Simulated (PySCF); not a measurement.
Cost against size for one kind of job: GIAO PBE0/pcSseg-1 NMR shielding, non-relativistic, gas phase (PySCF); work: shieldings, ring-centre shieldings, charges and field gradients. Hardware: one thread of an Arm Neoverse N1, no GPU (shared host). Other jobs ran on the host; a repeat could differ by tens of per cent or more. Peak memory is the resident size of the whole Python process, interpreter and libraries included.

```
                    species (SMILES)  atoms  electrons  basis functions  SCF cycles  wall time  peak memory
                  ClC[SiH2]C1(Cl)CC1     15         80              180          13       50 s     0.82 GiB
              Cl[C@@H]1CBCC[C@@H]1Cl     17         78              195          14          ?            ?
C[C@@H]1[SiH2][C@@H](C#N)[Si@@H]1CCl     19         92              224          14       91 s      1.0 GiB
                CC(C)N[Si@@H]1C=CCO1     22         78              225          13          ?            ?
        [H]/N=C/[C@H](OC1CC1)[SiH2]C     22         78              225          14          ?            ?
         C[SiH2]C1=CC[SiH2][C@@H]1Br     19        104              229          12    1.8 min      1.1 GiB
```

Estimate the withheld figures.

`Cl[C@@H]1CBCC[C@@H]1Cl`: 62 s, 0.88 GiB; `CC(C)N[Si@@H]1C=CCO1`: 85 s, 1.0 GiB; `[H]/N=C/[C@H](OC1CC1)[SiH2]C`: 87 s, 1.0 GiB.

Which species took longest, and how many times the shortest run?

`C[SiH2]C1=CC[SiH2][C@@H]1Br`, at 1.8 min: about 2.2 times the shortest (50 s).
